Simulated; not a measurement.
Reactions of CH7BGeS, SMILES `BS[CH2][GeH3]`.

Isolated molecules relaxed with PBE0-D4/def2-TZVP; ΔE leaves out vibrations. CCSD(T)/CBS is the MP2 limit (def2-TZVPP, def2-QZVPP) plus CCSD(T) − MP2 in def2-TZVPP, frozen cores. This one scheme is used for every species, atoms too. DFT in def2-TZVPP. Open shells (•) are unrestricted, without spin–orbit coupling. Spin–orbit coupling would lower the free atoms: a little for B, C, S; clearly for Ge. Bonds to Ge are less sure, by a few kJ/mol each and by 10 to 20 or more in all where they break to atoms, as the def2 sets lack core-valence functions. Scalar relativity is left out up to krypton. Each species was taken in one conformer, which may not be the lowest.

| reaction | CCSD(T)/CBS(def2) (kJ/mol) |
| --- | --- |
| `BS[CH2][GeH3]` → `B[S][GeH3]` + `[CH2]` (triplet) | ? |
| `BS[CH2][GeH3]` + H₂ → `[CH3][GeH3]` + `BS` | -68 |
| `BS[CH2][GeH3]` + H₂O → `BSCO` + GeH₄ | 75 |
| `BS[CH2][GeH3]` → B• + C• + Ge• + 7 H• + S• | 3555 |
| `BS[CH2][GeH3]` + `C[CH2][AlH2]` → `[AlH2][CH2][CH2][GeH3]` + `BSC` | 2 |
| `BS[CH2][GeH3]` + H₂S → `BSCS` + GeH₄ | 41 |
| `BS[CH2][GeH3]` + `N[SiH](F)F` → `BN[SiH](F)F` + `S[CH2][GeH3]` | ? |
| `BS[CH2][GeH3]` → `BSC` + `[GeH2]` | 156 |
| `BS[CH2][GeH3]` + `O[Si](F)(Cl)Cl` → `F[Si](Cl)(Cl)[O][GeH3]` + `BSC` | ? |
| `BS[CH2][GeH3]` + `O[SiH](Cl)Cl` → `Cl[SiH](Cl)[O][GeH3]` + `BSC` | -56 |

Question: Fill in the missing values. (Estimate.)

Answer: The calculation gave: `BS[CH2][GeH3]` → `B[S][GeH3]` + `[CH2]` (triplet): +377.2 kJ/mol; `BS[CH2][GeH3]` + `N[SiH](F)F` → `BN[SiH](F)F` + `S[CH2][GeH3]`: -24.8 kJ/mol; `BS[CH2][GeH3]` + `O[Si](F)(Cl)Cl` → `F[Si](Cl)(Cl)[O][GeH3]` + `BSC`: -58.5 kJ/mol.

Largest T1 diagnostic: 0.015, for `BS`.

Wall times of runs on species here (2 to 13 atoms): PBE0-D4/def2-TZVPP single point (22 runs), 0.05 to 8.5 s each on 2 to 4 threads, plus one NVIDIA H100 GPU for one of the runs; PBE0-D4/def2-TZVP vibrational analysis (19 runs), 0.15 s to 2.5 min each on 2 to 4 threads, plus one NVIDIA H100 GPU for one of the runs. They ran on various AMD EPYC, Arm Neoverse and Intel Xeon processors (where recorded). Some hosts and some GPUs were shared, and the program was a development build.
